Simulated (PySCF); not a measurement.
**Po⁺ (polonium, charge +1) across methods**

[Xe] 4f14 5d10 6s1 6p3 6d1, high-spin 6D determinant (an excited configuration). All numbers are calculated (PySCF 2.14, a scalar-relativistic core potential, in aug-cc-pVQZ-PP with ECP60MDF (7s7p5d3f2g, 92 functions)). The B2PLYP total includes its PT2 part (frozen core); its orbital energies are those of the SCF part.

```csv
method,E (hartree),mean ε 6s α (eV),mean ε 6p α (eV),mean ε 6d α (eV),Σ⟨r²⟩ (bohr²),⟨S²⟩
PBE,-236.7620,-29.388,-16.785,-5.651,68.15,8.752
PBE0,-236.7584,-31.559,-18.110,-6.197,67.91,8.752
UHF,-235.80055,-37.148,-21.486,-7.587,68.51,8.756
LDA,-236.4067,-29.638,-16.912,-5.637,68.29,8.751
BLYP,-236.6944,-29.053,-16.457,-5.427,68.80,8.751
PW91,-236.8476,-29.445,-16.832,-5.677,68.05,8.752
TPSS,-236.6705,-29.448,-16.821,-5.598,68.06,8.752
B2PLYP,-236.4324,-33.497,-19.183,-6.546,68.53,8.752
```

Estimate the same row for r2SCAN.

E (hartree) = -236.8642; mean ε 6s α (eV) = -30.339; mean ε 6p α (eV) = -17.346; mean ε 6d α (eV) = -5.608; Σ⟨r²⟩ (bohr²) = 68.09; ⟨S²⟩ = 8.754.

Energies and moments cover only the electrons outside the core potential. Spin-orbit coupling is strong in this species (close to jj coupling), so the high-spin LS determinant is a model state, not a physical level. The outer electron is Rydberg-like, and this basis confines it to a smaller radius and binds it less than a complete one would.
